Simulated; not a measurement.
Reaction (redistribution): `[OH][SnH]([OH])[Br]` + `C[O][Al]([OH])[CH2]Cl` → `[OH][Sn]([OH])([OH])[Br]` + `C[O][AlH][CH2]Cl`

Program: an electronic-structure code. Geometries: PBE0-D4/def2-TZVP. ΔE: electronic, gas phase. CBS: MP2 limit from def2 TZ/QZ plus the TZ coupled-cluster correction, frozen cores. def2 core potentials past Kr. For Br, Sn outer-core shells are correlated without core-valence functions, which leaves a few kJ/mol of doubt a bond. Scalar relativity is left out up to krypton. One conformer a species, not always the lowest. Close contacts that the SMILES don't draw, and that count in the energies: Cl···Al 2.55 Å in `C[O][AlH][CH2]Cl`.

`[OH][SnH]([OH])[Br]`:

Z-matrix (Å, degrees):
```
Sn
O 1 1.942
Br 1 2.474 2 109.9
O 1 1.949 2 107.2 3 -113.8
H 1 1.690 2 107.7 3 123.3
H 2 0.961 1 113.2 3 69.5
H 4 0.961 1 112.4 2 120.2
```

`C[O][Al]([OH])[CH2]Cl`:

```xyz
12

C     0.153    1.609   -1.290
O     0.654    1.115   -0.084
Al    0.435   -0.287    0.817
O     1.108   -0.417    2.361
C    -0.607   -1.790    0.144
Cl   -2.263   -1.052    0.276
H    -0.550    0.919   -1.771
H     0.974    1.802   -1.989
H    -0.372    2.555   -1.120
H     1.561    0.306    2.792
H    -0.615   -2.685    0.763
H    -0.478   -2.075   -0.899
```

`[OH][Sn]([OH])([OH])[Br]`:

```xyz
8

O    -0.173   -0.850   -1.611
Sn    0.092    0.222   -0.014
O    -1.240   -0.316    1.290
O     1.797   -0.120    0.836
Br   -0.032    2.585   -0.660
H    -0.077   -0.341   -2.422
H    -2.048   -0.645    0.885
H     1.681   -0.535    1.697
```

`C[O][AlH][CH2]Cl`:

Z-matrix (Å, degrees):
```
C
O 1 1.394
H 1 1.096 2 110.5
H 1 1.098 2 112.8 3 120.6
H 1 1.095 2 110.0 3 -119.0
Al 2 1.685 1 135.4 3 -108.5
Cl 6 2.553 2 112.7 1 46.3
C 6 1.956 2 119.5 1 -4.7
H 6 1.571 2 118.7 1 176.7
H 8 1.087 6 121.4 2 -160.6
H 8 1.088 6 121.6 2 -11.4
```

| level | ΔE (kJ/mol) |
| --- | --- |
| CCSD(T)/def2-TZVPP | 114.7 |
| HF/def2-QZVPP | 122.5 |

**Question.** What does CCSD(T)/CBS give? (Best estimate.)

**Answer.** The calculation gave: +112.2 kJ/mol. The listed levels differ from it by 2.5, 10.3 kJ/mol.

Largest T1 diagnostic among the species: 0.013.

In def2-TZVPP, CCSD(T) changes the Hartree–Fock value by −8.6 kJ/mol (the triples alone add −3.9 kJ/mol) and MP2 changes it by −7.2 kJ/mol. From PBE to PBE0 (25 % exact exchange), in def2-TZVPP and without D4, ΔE moves by +5.9 kJ/mol.

CCSD(T)/CBS has its own doubt, a few kJ/mol and more with outer-core shells, so smaller differences from it don't rank the levels.

Wall-clock times of runs on species here (7 to 12 atoms): PBE0-D4/def2-TZVPP single point (4 runs), 3.2 to 9.6 s each on 2 to 4 threads, plus one NVIDIA H100 GPU for one of the runs; MP2/def2-QZVPP single point (4 runs), 6.5 to 64 s each on 2 to 4 threads, plus one NVIDIA H100 GPU for 2 of the runs; PBE0-D4/def2-TZVP relaxation (4 runs), 32 s to 2.4 min each on 2 to 4 threads, plus one NVIDIA H100 GPU for 2 of the runs; CCSD(T)/def2-TZVPP single point (4 runs), 8 s to 12 min each on 2 to 4 threads, plus one NVIDIA H100 GPU for 2 of the runs; PBE0-D4/def2-TZVP vibrational analysis (2 runs), 82 s to 6.4 min each on 2 to 4 threads, plus one NVIDIA H100 GPU for one of the runs. They ran on various AMD EPYC and Arm Neoverse processors. The hosts and some GPUs were shared, and the program was a development build.
